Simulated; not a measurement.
The same path of CH4Cl2Sn (8 atoms, charge 0, multiplicity 1) was run twice with different band settings. Lost on the way: Sn1–H2, Sn1–C3. Made: H2–C3.

These are results of an electronic-structure code, RKS PBE/def2-SVP, not measurements.

Relaxed end points:

```xyz
8
Properties=species:S:1:pos:R:3
Sn 0.200 -0.053 0.529
H -0.473 -0.259 2.104
C 2.337 0.040 0.276
H 2.788 -0.907 0.629
H 2.552 0.182 -0.800
H 2.736 0.894 0.856
Cl -0.725 1.945 -0.356
Cl -0.611 -1.842 -0.804
```

```xyz
8
Properties=species:S:1:pos:R:3
Sn -1.090 -0.153 0.303
H 1.877 0.066 1.948
C 2.258 0.085 0.908
H 1.979 -0.846 0.378
H 1.857 0.964 0.366
H 3.362 0.159 0.934
Cl -0.849 1.715 -1.214
Cl -0.589 -1.989 -1.188
```

Common settings: movable images 5; climbing image yes; spring 5.0 eV/Å²; optimiser quadratic models (default); force threshold 0.05 eV/Å; iteration limit 60; end points relaxed.

| run | start path |
| --- | --- |
| 1 | through a guess of the saddle point |
| 2 | straight line |

(1) What does each run give, and how far can it be trusted?

## Answers

(1) Run 1: converged after 16 iterations, highest image 2.392 eV above the first end. Neighbouring images differ by up to 2.2 eV, so the band resolves the path poorly. A vibrational analysis at the climbing image gives one clearly imaginary mode, 1075i cm⁻¹: a first-order saddle point.
Run 2: converged after 28 iterations, highest image 2.389 eV above the first end. Neighbouring images differ by up to 2.4 eV, so the band resolves the path poorly. Another band between the same ends (5 images) ends at a top of the same energy, where a vibrational analysis finds 1 clearly imaginary mode.
The orbitals stay closed-shell, which can raise the energy where a bond breaks towards radicals; this wasn't checked here.

Wall-clock times: PBE/def2-SVP relaxation (2 runs, 8 atoms), 8 to 8.2 s each; PBE/def2-SVP vibrational analysis, 29 s; PBE/def2-SVP path search (2 runs, 8 atoms), 73 s to 2 min each. They ran on 2 threads of Intel Xeon 6975P-C (Granite Rapids). Launch command: `dft run input.yaml --threads 2 --pin off --max-ram 3072MiB --backend cpu --events-out ev --progress --plain --runs-dir out`. The times give a sense of scale, and aren't a controlled comparison. The hosts were shared with other jobs. The program was a development build.
